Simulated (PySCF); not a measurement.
Method: PySCF with PBE0-D3(BJ)/def2-TZVP. All species are isolated molecules in the gas phase. 

Reference species (SMILES): `CC(C)=[SiH2]` (neutral, multiplicity 1).

```
Property          Value
-------------  --------
HOMO           -5.86 eV
HOMO–LUMO gap   4.90 eV
dipole moment    0.17 D
```

Changed species: `C[SiH]1CC1`.

**Question.** Predict the effect on the HOMO, HOMO–LUMO gap and dipole moment.

**Answer.** the HOMO falls by 0.79 eV, to -6.65 eV; the HOMO–LUMO gap rises by 2.63 eV, to 7.53 eV; the dipole moment rises by 0.67 D, to 0.84 D.
